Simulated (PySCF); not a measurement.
Someone meant to run CAMB3LYP/6-31G (PySCF) on C6H4Cl, charge +1, singlet, at a GFN2-xTB geometry (a state made from the parent by changing its charge).

Input for PySCF:
```python
from pyscf import gto, scf, dft

mol = gto.Mole()
mol.atom = '''
    Cl   -1.217035    1.775276    0.110667
    C    -0.250824    0.365875    0.022808
    C    -0.860681   -0.888271   -0.030362
    C    -0.092956   -2.069928   -0.103303
    C     1.182270   -1.724565   -0.107506
    C     1.965264   -0.661188   -0.066949
    C     1.139881    0.481005    0.004974
    H    -1.936765   -0.998070   -0.017612
    H    -0.542822   -3.047814   -0.145197
    H     3.040360   -0.595321   -0.081908
    H     1.631101    1.443940    0.045407
'''
mol.basis = '6-31g'
mol.charge = 1
mol.spin = 0
mol.verbose = 3
mol.build()

mf = dft.RKS(mol)
mf.xc = 'camb3lyp'
mf.omega = 0.6236
mf.kernel()
```

It wrote (shortened):

```
converged SCF energy = -690.513585069949
```

Task: Find the mistake and give the fix.

Result: Omega was given in inverse ångström, but PySCF reads inverse bohr. The run ends without an error, but with the wrong result: -690.51359 Eh against -690.61436 Eh for the correct input (63.2 kcal/mol). Mend: drop the line or give bohr^-1.
```diff
 mf.xc = 'camb3lyp'
-mf.omega = 0.6236
 mf.kernel()
```
